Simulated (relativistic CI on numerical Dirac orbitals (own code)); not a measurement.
## What each ingredient does to the levels of Hs LIII

Base calculation: Dirac-Coulomb-Breit CI, orbitals from a KLI potential per configuration, QED by a radiative potential, unscaled Slater integrals.

CI space (outside the closed core [Ar] 3d10): 4s²4p⁶4d¹⁰4f¹⁰, 4s²4p⁶4d⁹4f¹¹, 4s²4p⁶4d⁸4f¹², 4s²4p⁶4d¹⁰4f⁹5s, 4s²4p⁵4d¹⁰4f¹¹, 4s²4p⁶4d¹⁰4f⁸5s², 4s²4p⁴4d¹⁰4f¹², 4s4p⁶4d¹⁰4f¹¹, 4s²4p⁵4d⁹4f¹², 4p⁶4d¹⁰4f¹², 4s4p⁶4d⁹4f¹². Levels of other configurations are missing.

Variants: (1) valence Slater integrals scaled by 0.9; (2) configuration mixing switched off; (3) QED terms removed. Shifts of the energy above 4s²4p⁶4d¹⁰4f¹⁰ ⁵I8, in cm⁻¹, for the lowest level and the first level of each name with at least 55 % of one term (blank where a level changes its place among those of its configuration and J or its character, or is not in the variant):

```tsv
Level	Base	Δ(1)	Δ(2)	Δ(3)
4s²4p⁶4d¹⁰4f¹⁰ ⁵I8	0	0	0	0
4s²4p⁶4d¹⁰4f¹⁰ ⁵I7	243744	+1860	-168	-844
4s²4p⁶4d¹⁰4f¹⁰ ³L9	318196	-6854	-1500	-828
4s²4p⁶4d¹⁰4f¹⁰ ³M10	349709	-10113	-2515	-839
4s²4p⁶4d¹⁰4f¹⁰ ⁵I6	513808		+1032	-1660
4s²4p⁶4d¹⁰4f¹⁰ ³M9	591562	-8185	-2147	-1675
```

At this charge energies of transitions that change n are usually good to better than 1 %, and those within a shell (Δn = 0) to a few per cent.

Ionisation energy from the two ground configurations alone: base 2985.96 eV.

LS names give the leading component of a level, which can be under half, so a name can repeat, a term be missing and a line seem to break the LS rules.

Time and hardware: 4 timed runs behind this took 2.1 to 2.8 s of wall time each, on one thread (processor not recorded).
